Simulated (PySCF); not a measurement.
Bonds: B1-C2 1.567 Å, B1-C6 1.568 Å, B1-Si10 2.035 Å. C2 carries H3, H4, H5; C6 carries H7, H8, H9; Si10 carries H11, H12, H13.

A single conformation, no solvent model, fast rotation and ring inversion assumed for equivalent nuclei, non-relativistic. NMR shieldings at B3LYP/pcSseg-1/GIAO; geometry from PBE0-D3(BJ)/def2-SVP; PySCF.

References, each an isolated molecule treated in the same way: 13C, 1H, 29Si against TMS; 11B against BF3·OEt2.

```csv
atoms,nucleus,count,δ (ppm)
B1,11B,1,110.1
C2/C6,13C,2,22.5
H3/H4/H5/H7/H8/H9,1H,6,1.39
Si10,29Si,1,?
H11/H12/H13,1H,3,?
```

Problem. Fill in the missing shifts.

Solution. 
- H11/H12/H13: 3.45 ppm, hydrogen on a silicon bonded to B
- Si10: -104.5 ppm, silicon bonded to B, 3 H

A carbon bonded to boron is broadened by the quadrupolar boron nucleus and is often missing from a measured spectrum. Shifts are as computed. Against solution values, carbons near 30 ppm lie about +2 ppm off and those near 130 ppm about +6 ppm. Of 1211 compounds with measured shifts, 218 miss one by over three times the rms of a fit or turn the order of signals round; such compounds aren't used in these exercises.

Time and hardware: the B3LYP/pcSseg-1 NMR shielding run behind this (13 atoms in its input) took 12 s of wall time on one thread of Arm Neoverse N1, with a peak memory of 0.55 GiB. The host was shared, so the time is rough.
